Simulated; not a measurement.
Reactions of CH4BrClSi (`ClC[SiH2]Br`).

Calculated with an electronic-structure code (gas phase, PBE0-D4/def2-TZVP geometries, no zero-point term in ΔE). CCSD(T)/CBS adds triple-zeta CCSD(T) − MP2 to the extrapolated MP2 energy (def2 sets, frozen cores). This one scheme is used for every species. For Br outer-core shells are correlated without core-valence functions, which leaves a few kJ/mol of doubt a bond. Scalar relativity is left out up to krypton. One conformer a species, not always the lowest.

```
                                                        reaction  HF/CBS(def2) (kJ/mol)
                        `ClC[SiH2]Br` + H–F → `FC[SiH2]Br` + HCl                     19
                        `ClC[SiH2]Br` + PH₃ → `P[SiH2]CCl` + HBr                     89
                 `ClC[SiH2]Br` + SiH₄ → `[SiH3][SiH2]Br` + `CCl`                     -8
           `ClC[SiH2]Br` + `[SiH3]S` → `S[SiH2]CCl` + `[SiH3]Br`                     -5
           `ClC[SiH2]Br` + `O[SiH3]` → `[SiH3]O[SiH2]Br` + `CCl`                   -152
                   `ClC[SiH2]Br` + `C=N` → `C=N[SiH2]Br` + `CCl`                    -62
                      `ClC[SiH2]Br` + `BO` → `BOC[SiH2]Br` + HCl                     27
`ClC[SiH2]Br` + `C[CH2][AlH2]` → `C[CH]([AlH2])CCl` + `[SiH3]Br`                     26
            `ClC[SiH2]Br` + `[SiH3]S` → `S[SiH2][SiH2]CCl` + HBr                    114
                     `ClC[SiH2]Br` + `CF` → `FC[SiH2]Br` + `CCl`                      6
```

Question: Give the CCSD(T)/CBS values in the same order. (An estimate is asked.)

Answer: Computed: 43, 72, -7, -3, -126, -46, 29, 25, 95, 11 kJ/mol.

Largest T1 diagnostic: 0.014, for `BO`.

Wall times of runs on species here (2 to 13 atoms): PBE0-D4/def2-TZVP relaxation (23 runs), 0.65 to 78 s each on 2 to 4 threads, plus one NVIDIA H100 GPU for one of the runs; PBE0-D4/def2-TZVP vibrational analysis (19 runs), 1.2 s to 3.4 min each on 2 to 4 threads, plus one NVIDIA H100 GPU for one of the runs. They ran on various AMD EPYC, Arm Neoverse and Intel Xeon processors (where recorded). Some hosts and some GPUs were shared, so the times are rough. The program was a development build.
